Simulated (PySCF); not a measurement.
A series of related molecules.

All values: PBE0/pcSseg-1 (PySCF) at GFN2-xTB geometries, gas phase, one conformer each.

**Question.** Rank by LUMO energy, highest first.
A. `CO[SiH2]OCC(=O)[SiH3]`
B. `CO[SiH2]OC[SiH2][SiH3]`
C. `[SiH3]CCO[SiH2]O`
D. `CO[SiH2]OC[C@H](F)[SiH3]`
E. `CO[SiH2]OC[C@@H](C)[SiH3]`
F. `COCOCC[SiH3]`

**Answer.** F (1.11 eV), E (0.85 eV), C (0.55 eV), D (0.35 eV), B (-0.12 eV), A (-1.18 eV).

**Question.** Rank by HOMO energy, lowest first.
A. `O[SiH2]OCC[SiH3]`
B. `CS[SiH2]OCC[SiH3]`
C. `CO[SiH2]O/C=C/[SiH3]`
D. `COCOCC[SiH3]`
E. `CO[SiH2]OC[SiH2][SiH3]`
F. `CO[Si@H](F)OCC[SiH3]`

**Answer.** F (-8.43 eV), A (-8.10 eV), D (-7.91 eV), E (-7.70 eV), C (-7.07 eV), B (-6.74 eV).

**Question.** Rank by the highest IAO charge on any atom, highest value first.
A. `CO[Si@H](F)OCC[SiH3]`
B. `CS[SiH2]OCC[SiH3]`
C. `C#C[Si@@H](OC)OCC[SiH3]`
D. `CO[SiH2]O[C@@H](C)C[SiH3]`
E. `COCOCC[SiH3]`

**Answer.** A (+1.555 e), C (+1.354 e), D (+1.229 e), B (+0.948 e), E (+0.610 e).

All values together:

```json
{"SMILES": "CO[SiH2]O/C=C/[SiH3]", "formula": "C3H10O2Si2", "μ (D)": "1.32", "HOMO (eV)": "-7.07", "LUMO (eV)": "0.09", "lowest IAO charge (e)": "-0.636 (O)", "highest IAO charge (e)": "+1.223 (Si)", "lowest Hirshfeld charge (e)": "-0.225 (O)", "highest Hirshfeld charge (e)": "+0.454 (Si)"}
{"SMILES": "CO[SiH2]O[C@@H](C)C[SiH3]", "formula": "C4H14O2Si2", "μ (D)": "1.84", "HOMO (eV)": "-8.00", "LUMO (eV)": "0.51", "lowest IAO charge (e)": "-0.645 (O)", "highest IAO charge (e)": "+1.229 (Si)", "lowest Hirshfeld charge (e)": "-0.225 (O)", "highest Hirshfeld charge (e)": "+0.436 (Si)"}
{"SMILES": "CO[SiH2]OC[C@H](F)[SiH3]", "formula": "C3H11FO2Si2", "μ (D)": "3.36", "HOMO (eV)": "-8.13", "LUMO (eV)": "0.35", "lowest IAO charge (e)": "-0.634 (O)", "highest IAO charge (e)": "+1.234 (Si)", "lowest Hirshfeld charge (e)": "-0.223 (O)", "highest Hirshfeld charge (e)": "+0.449 (Si)"}
{"SMILES": "CO[SiH2]OC[C@@H](C)[SiH3]", "formula": "C4H14O2Si2", "μ (D)": "2.43", "HOMO (eV)": "-8.01", "LUMO (eV)": "0.85", "lowest IAO charge (e)": "-0.651 (O)", "highest IAO charge (e)": "+1.220 (Si)", "lowest Hirshfeld charge (e)": "-0.230 (O)", "highest Hirshfeld charge (e)": "+0.445 (Si)"}
{"SMILES": "CO[SiH2]OC[SiH2][SiH3]", "formula": "C2H12O2Si3", "μ (D)": "1.25", "HOMO (eV)": "-7.70", "LUMO (eV)": "-0.12", "lowest IAO charge (e)": "-0.661 (O)", "highest IAO charge (e)": "+1.215 (Si)", "lowest Hirshfeld charge (e)": "-0.227 (O)", "highest Hirshfeld charge (e)": "+0.435 (Si)"}
{"SMILES": "CO[SiH2]OCC(=O)[SiH3]", "formula": "C3H10O3Si2", "μ (D)": "4.51", "HOMO (eV)": "-6.83", "LUMO (eV)": "-1.18", "lowest IAO charge (e)": "-0.650 (O)", "highest IAO charge (e)": "+1.219 (Si)", "lowest Hirshfeld charge (e)": "-0.229 (O)", "highest Hirshfeld charge (e)": "+0.452 (Si)"}
{"SMILES": "CO[Si@H](F)OCC[SiH3]", "formula": "C3H11FO2Si2", "μ (D)": "1.11", "HOMO (eV)": "-8.43", "LUMO (eV)": "0.82", "lowest IAO charge (e)": "-0.641 (O)", "highest IAO charge (e)": "+1.555 (Si)", "lowest Hirshfeld charge (e)": "-0.225 (O)", "highest Hirshfeld charge (e)": "+0.514 (Si)"}
{"SMILES": "COCOCC[SiH3]", "formula": "C4H12O2Si", "μ (D)": "0.91", "HOMO (eV)": "-7.91", "LUMO (eV)": "1.11", "lowest IAO charge (e)": "-0.543 (C)", "highest IAO charge (e)": "+0.610 (Si)", "lowest Hirshfeld charge (e)": "-0.162 (C)", "highest Hirshfeld charge (e)": "+0.293 (Si)"}
{"SMILES": "O[SiH2]OCC[SiH3]", "formula": "C2H10O2Si2", "μ (D)": "1.61", "HOMO (eV)": "-8.10", "LUMO (eV)": "0.55", "lowest IAO charge (e)": "-0.798 (O)", "highest IAO charge (e)": "+1.225 (Si)", "lowest Hirshfeld charge (e)": "-0.315 (O)", "highest Hirshfeld charge (e)": "+0.443 (Si)"}
{"SMILES": "C#C[Si@@H](OC)OCC[SiH3]", "formula": "C5H12O2Si2", "μ (D)": "2.54", "HOMO (eV)": "-8.19", "LUMO (eV)": "-0.36", "lowest IAO charge (e)": "-0.632 (O)", "highest IAO charge (e)": "+1.354 (Si)", "lowest Hirshfeld charge (e)": "-0.220 (O)", "highest Hirshfeld charge (e)": "+0.475 (Si)"}
{"SMILES": "CS[SiH2]OCC[SiH3]", "formula": "C3H12OSSi2", "μ (D)": "2.11", "HOMO (eV)": "-6.74", "LUMO (eV)": "-0.04", "lowest IAO charge (e)": "-0.644 (O)", "highest IAO charge (e)": "+0.948 (Si)", "lowest Hirshfeld charge (e)": "-0.213 (O)", "highest Hirshfeld charge (e)": "+0.360 (Si)"}
```

Conformers: `[CH3:1][O:2][SiH2:3][O:4]/[CH:5]=[CH:6]/[SiH3:7]` with C1–O2–Si3–O4 57°, O2–Si3–O4–C5 177°, Si3–O4–C5–C6 -178°; `[CH3:1][O:2][SiH2:3][O:4][C@@H:5]([CH3:6])[CH2:7][SiH3:8]` with C1–O2–Si3–O4 177°, O2–Si3–O4–C5 175°, Si3–O4–C5–C6 145°, O4–C5–C7–Si8 -48°; `[CH3:1][O:2][SiH2:3][O:4][CH2:5][C@H:6]([F:7])[SiH3:8]` with C1–O2–Si3–O4 -179°, O2–Si3–O4–C5 -179°, Si3–O4–C5–C6 172°, O4–C5–C6–F7 148°; `[CH3:1][O:2][SiH2:3][O:4][CH2:5][C@@H:6]([CH3:7])[SiH3:8]` with C1–O2–Si3–O4 176°, O2–Si3–O4–C5 52°, Si3–O4–C5–C6 -168°, O4–C5–C6–C7 -160°; `[CH3:1][O:2][SiH2:3][O:4][CH2:5][SiH2:6][SiH3:7]` with C1–O2–Si3–O4 54°, O2–Si3–O4–C5 -179°, Si3–O4–C5–Si6 121°, O4–C5–Si6–Si7 -54°; `[CH3:1][O:2][SiH2:3][O:4][CH2:5][C:6](=[O:7])[SiH3:8]` with C1–O2–Si3–O4 -176°, O2–Si3–O4–C5 -55°, Si3–O4–C5–C6 176°, O4–C5–C6–O7 180°; `[CH3:1][O:2][Si@H:3]([F:4])[O:5][CH2:6][CH2:7][SiH3:8]` with C1–O2–Si3–F4 -59°, O2–Si3–O5–C6 171°, Si3–O5–C6–C7 -169°, O5–C6–C7–Si8 179°; `[CH3:1][O:2][CH2:3][O:4][CH2:5][CH2:6][SiH3:7]` with C1–O2–C3–O4 -66°, O2–C3–O4–C5 -68°, C3–O4–C5–C6 -174°, O4–C5–C6–Si7 38°; `[OH:1][SiH2:2][O:3][CH2:4][CH2:5][SiH3:6]` with H–O1–Si2–O3 -23°, O1–Si2–O3–C4 175°, Si2–O3–C4–C5 62°, O3–C4–C5–Si6 176°; `[CH:1]#[C:2][Si@@H:3]([O:4][CH3:5])[O:6][CH2:7][CH2:8][SiH3:9]` with C2–Si3–O4–C5 -58°, C2–Si3–O6–C7 57°, Si3–O6–C7–C8 -171°, O6–C7–C8–Si9 -37°; `[CH3:1][S:2][SiH2:3][O:4][CH2:5][CH2:6][SiH3:7]` with C1–S2–Si3–O4 -178°, S2–Si3–O4–C5 -173°, Si3–O4–C5–C6 128°, O4–C5–C6–Si7 -60°.

Cost: 11 timed runs behind this (PBE0/pcSseg-1 NMR shielding; inputs of 16 to 22 atoms) took 29 s to 2.1 min of wall time each (median 47 s), on one thread of various Arm Neoverse and Intel Xeon processors. The hosts were shared with other jobs, which can slow a run.
